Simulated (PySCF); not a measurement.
FS, doublet, geometry from GFN2-xTB; PySCF with PBE/def2-TZVP.

This input is right and runs as meant.

The PySCF input:
```python
from pyscf import gto, scf, dft

mol = gto.M(
    atom='''
S    -0.00000000   -0.00000000   -0.58553681
F     0.00000000    0.00000000    1.04095434
''',
    basis='def2-tzvp',
    spin=1,
    verbose=4,
)

mf = dft.UKS(mol)
mf.xc = 'pbe'
mf.kernel()
mf.analyze()
```

It converges to -497.75828 Eh.

Edit:
```diff
     atom='''
-S    -0.00000000   -0.00000000   -0.58553681
+S    -0,00000000   -0.00000000   -0.58553681
```

Task: What does the program do after this edit?

Result: A coordinate of atom 1 has a decimal comma. The run ends without an error, but with the wrong result: -497.09041 Eh against -497.75828 Eh for the correct input (419.1 kcal/mol). Signs: nuclear repulsion 73.20 Eh in place of 46.85 Eh.

Edit:
```diff
     spin=1,
+    charge=1,
 )
```

Task: What does the program do after this edit?

Result: The charge was typed as 1. The program stops before any SCF cycle: `RuntimeError: Electron number 24 and spin 1 are not consistent`.

Edit:
```diff
     atom='''
-S    -0.00000000   -0.00000000   -0.58553681
-F     0.00000000    0.00000000    1.04095434
+S    -0.00000000   -0.00000000   -1.10650421
+F     0.00000000    0.00000000    1.96711861
 ''',
```

Task: What happens when this is run?

Result: Coordinates in bohr were typed where the program reads ångström. The run doesn't converge: `SCF not converged.`.

Edit:
```diff
 mf = dft.UKS(mol)
-mf.xc = 'pbe'
+mf0 = mf
+mf = mf0.density_fit(auxbasis='def2-universal-jkfit')
+mf0.xc = 'pbe'
 mf.kernel()
```

Task: What happens when this is run?

Result: xc was set on the first object after density_fit() had made a second one. The second object, the one that is run, keeps the default functional (`LDA,VWN`) in place of PBE. For this radical, whose β HOMO and LUMO are nearly degenerate in LDA, that run doesn't converge in 50 cycles: `SCF not converged.`.
